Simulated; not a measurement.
Trend from Rf+ to Hs+: ionisation energy by Delta-SCF between NIST ground configurations, and size. Method: scalar-relativistic Kohn-Sham, PBE, spin-unpolarised, spherical densities, finite nucleus; Fermi nuclear charge, rms radius of each element as measured or else 0.836 A^(1/3) + 0.57 fm; computed with a radial shooting solver on a logarithmic mesh with Libxc functionals.

species,configuration,configuration of the ion,IE (eV),NIST (eV),kind,r at 0.001 e/bohr^3 (bohr)
Rf+,[Rn] 5f14 6d1 7s2,[Rn] 5f14 7s2,13.704,14.35,theory,4.56
Db+,[Rn] 5f14 6d2 7s2,[Rn] 5f14 6d2 7s1,16.955,14,theory,4.51
Sg+,[Rn] 5f14 6d3 7s2,[Rn] 5f14 6d3 7s1,17.916,17.1,semi-emp.,4.45
Bh+,[Rn] 5f14 6d4 7s2,[Rn] 5f14 6d4 7s1,18.822,17.5,semi-emp.,4.38
Hs+,[Rn] 5f14 6d5 7s2,[Rn] 5f14 6d5 7s1,19.691,18.2,semi-emp.,4.31

Reference values: NIST Atomic Spectra Database (exp. = measured, semi-emp. = semi-empirical, theory = theoretical value adopted there). Spin polarisation and multiplet splitting are left out, so open shells lie too high by an amount that depends on their filling. Spin-orbit splitting is averaged out at the scalar-relativistic level.

Beside tabulated values, note that spin-unpolarised runs miss the spin-polarisation part of the exchange energy of open shells, and scalar-relativistic runs lack spin-orbit coupling.

Cost: 10 timed runs behind this needed 0.17 to 0.19 s of wall time each (median 0.19 s), on one thread (processor not recorded).
